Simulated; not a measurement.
Ac3+, configuration [Rn].

Calculated with a radial shooting solver on a logarithmic mesh with Libxc functionals: scalar-relativistic Kohn-Sham, LDA (Slater exchange, Perdew-Wang correlation), spin-polarised, spherical densities, finite nucleus; Fermi nuclear charge, rms radius 5.6697 fm.

Energy parts (hartree):
part                       energy
total                 -25677.1651
kinetic                29765.0905
electron-nucleus      -64574.5369
Hartree                 9563.3805
exchange-correlation    -431.0993

Orbitals (lengths in bohr, moments of r in powers of bohr; r(max) is where P^2 peaks; r(90%) holds 90 % of the orbital's charge):
orbital,occ.,eigenvalue (hartree),r(max),<r^4>,r(90%),<1/r>
1s,2,-3929.665,0.008625,2.339e-07,0.0265,115.6
2s,2,-726.2591,0.05084,0.00003254,0.0940,27.23
2p,6,-610.6650,0.04304,0.00002866,0.0910,23.15
3s,2,-181.7174,0.1437,0.001152,0.228,10.06
3p,6,-149.3286,0.1455,0.001341,0.238,8.905
3d,10,-119.6391,0.1187,0.001032,0.223,8.295
4s,2,-45.72831,0.3205,0.02381,0.484,4.380
4p,6,-35.12612,0.3410,0.03263,0.524,3.883
4d,10,-23.93205,0.3447,0.04167,0.559,3.506
4f,14,-11.88003,0.3016,0.05185,0.590,3.154
5s,2,-10.46034,0.6736,0.4568,1.01,1.947
5p,6,-7.24693,0.7481,0.7581,1.15,1.682
5d,10,-3.75629,0.8571,1.681,1.40,1.373
5f,0,-0.77908,1.239,23.97,2.73,0.7835
6s,2,-2.29484,1.457,11.19,2.25,0.8262
6p,6,-1.52383,1.733,24.68,2.75,0.6696
6d,0,-0.77473,2.385,102.1,3.93,0.4652
7s,0,-0.75201,3.230,236.2,4.81,0.3724
7p,0,-0.55025,3.946,527.0,5.89,0.3062

The highest occupied level is 6p at -41.465 eV. The electron density at the nucleus is 5.286e+06 e/bohr^3 (large components only). Summed over all electrons, <r^2> = 52.01 bohr^2, which gives a Langevin (diamagnetic) susceptibility term of -41.2 x 10^-6 cm^3/mol. The density falls to 0.001 e/bohr^3 at r = 3.69 bohr.

Time and hardware: the calculation behind this needed 0.43 s (wall time) on one thread of Arm Neoverse N1. The host was shared, so the time is rough.
